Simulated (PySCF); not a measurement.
Predicted microwave data (PBE0/def2-SVPD in PySCF (dipole) on a GFN2-xTB geometry, gas phase) for one isomer of C7H5NS:

| Item | Value |
| --- | --- |
| Rotational constants | A = 4685, B = 681.3, C = 594.8 MHz |
| Dipole components | \|μa\| = 1.85 D, \|μb\| = 1.41 D, \|μc\| = 0.00 D |
| Inertial defect | 0.00 u·Å² |
| κ | -0.96 |

Question: Which structure is it? (One computed conformer of each.)
A. `[S:1]=[C:2]=[CH:3][c:4]1[cH:5][cH:6][n:7][cH:8][cH:9]1` with C2–C3–C4–C5 0°
B. `c1cc2ccsc2cn1`
C. 1,2-benzisothiazole, `c1cc2c(cns2)cc1`

Answer: A. It is S=C=Cc1ccncc1, a near-prolate asymmetric top, point group Cs. The candidates at the same level (rigid rotor, commonest isotopes):

```
       SMILES  A (MHz)  B (MHz)  C (MHz)  μa (D)  μb (D)  μc (D)  Δ (u·Å²)  point group                        rotor
S=C=Cc1ccncc1     4685    681.3    594.8    1.85    1.41    0.00      0.00           Cs  near-prolate asymmetric top
c1cc2ccsc2cn1     3257     1329    944.2    1.97    1.98    0.00      0.00           Cs               asymmetric top
c1ccc2sncc2c1     3322     1320    944.8    2.73    0.02    0.00      0.00           Cs               asymmetric top
```

`c1ccc2sncc2c1` has B 94 % too high; `c1cc2ccsc2cn1` has B 95 % too high. In the right answer the mirror of this Cs structure is the ab plane, so μc vanishes by symmetry. No structure here is proved a minimum.

Cost: 3 timed runs behind this (TDDFT PBE0/def2-SVPD; inputs of 14 atoms) took 41 to 57 s of wall time each, on one thread of Intel Xeon at 2.7 GHz (where recorded). Some hosts were shared, so the times are rough.
